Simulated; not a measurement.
One start relaxed at several levels (unnamed code in def2-TZVP; correlated levels with the program's default frozen cores; the program runs unrestricted): KCl, multiplicity 3.

```xyz
2

K     -0.8151    -0.6900    -0.7288
Cl     0.8151     0.6900     0.7288
```
Charge 0, spin multiplicity 3.

MP2 started from a stationary point reached with r2SCANh/def2-TZVP; CCSD(T) started from a stationary point reached with r2SCANh/def2-TZVP. Bonds are judged by distance (1.2 times the sum of covalent radii, 1.32 for bridging hydrogen, 1.5 where pieces are held stiffly; atoms across a flat four-ring of two O, N, S or halogen bridges, and doubly bridged s-block atoms, are not joined).

The multiplicity alone is fixed; the levels may sit in different spatial states.

| level | first stationary point | lowering from it (kcal/mol) | final structure | point group | lowest mode (cm⁻¹) | rough cost (core-s, shared machine) |
|---|---|---|---|---|---|---|
| r2SCANh | shallow minimum of a very loose contact (lowest mode 13 cm⁻¹) | 0.0 | separated K + Cl (closest contact K···Cl 4.9 Å) | C∞v | 13 | 100 |
| CAM-B3LYP | shallow minimum of a very loose contact (lowest mode 11 cm⁻¹) | 0.0 | separated K + Cl (closest contact K···Cl 5.0 Å) | C∞v | 11 | 50 |
| MP2 | shallow minimum of a very loose contact (lowest mode 15 cm⁻¹) | 0.0 | separated K + Cl (closest contact K···Cl 4.9 Å) | C∞v | 15 | 20 (from a pre-relaxed start) |
| CCSD(T) | shallow minimum of a very loose contact (lowest mode 14 cm⁻¹) | 0.0 | separated K + Cl (closest contact K···Cl 4.9 Å) | C∞v | 14 | 1000 (from a pre-relaxed start) |

Which piece holds the spin is not read from the run. Distances between the pieces and their soft modes are only loosely converged.
r2SCANh: At this level the state lies 99.7 kcal/mol above the end found at multiplicity 1.
r2SCANh: At the end point <S²> = 2.01.
CAM-B3LYP: At this level the state lies 97.3 kcal/mol above the end found at multiplicity 1.
CAM-B3LYP: At the end point <S²> = 2.00.
MP2: At this level the state lies 97.5 kcal/mol above the end found at multiplicity 1.
MP2, CCSD(T): At the end point <S²> of the reference = 2.01.
MP2, CCSD(T): Frozen core orbitals: 10, fewer than the noble-gas cores hold.
CCSD(T): At this level the state lies 93.8 kcal/mol above the end found at multiplicity 1.
